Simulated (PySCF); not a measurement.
**A survey of 17O NMR shifts**

[PySCF 2.14: NMR shieldings at PBE0/pcSseg-1/GIAO; geometry: GFN2-xTB; relativity neglected; gas phase; a single conformation; one averaged value for each set of equivalent atoms]

Shieldings were converted by a linear fit to measured shifts: 17O: δ = 266.70 − 0.911σ (rms 10.7 ppm, 155 shifts, 12.2 ppm with the 3 outliers that the fit left out vs liquid water, solution or neat liquid). A few per cent of atoms miss by over 2 rms, more outside the fitted compound classes.

Question: Give the 17O shifts of `O[SiH](O)SC1CC1`, `C=C(C)[P@@](=O)(O)C#CC`.

Answer: 
| compound | environment | δ (ppm) |
| --- | --- | --- |
| O[SiH](O)SC1CC1 | oxygen bonded to Si, H (×2) | 8.2 |
| [CH2:1]=[C:2]([CH3:3])[P@@:4](=[O:5])([OH:6])[C:7]#[C:8][CH3:9] | O5: P=O oxygen | 104.8 |
| [CH2:1]=[C:2]([CH3:3])[P@@:4](=[O:5])([OH:6])[C:7]#[C:8][CH3:9] | O6: oxygen bonded to P, H | 60.4 |

Question: Order these by 17O shift, lowest first.
A. NCC(CN)N[SiH2]O
B. O=C(F)CCF
C. C[P@@H](=O)c1ccccn1
D. C=COC(F)F

Answer: A (-7.5 ppm, oxygen bonded to Si, H), C (30.5 ppm, P=O oxygen), D (128.2 ppm, ether oxygen), B (375.9 ppm, carbonyl oxygen).

Cost: 6 timed runs behind this (PBE0/pcSseg-1 NMR shielding; inputs of 10 to 21 atoms) needed 6.9 to 69 s of wall time each (median 28 s), on one thread of Arm Neoverse V1 or Arm Neoverse V2 (where recorded). Some hosts were shared with other jobs, which can slow a run.
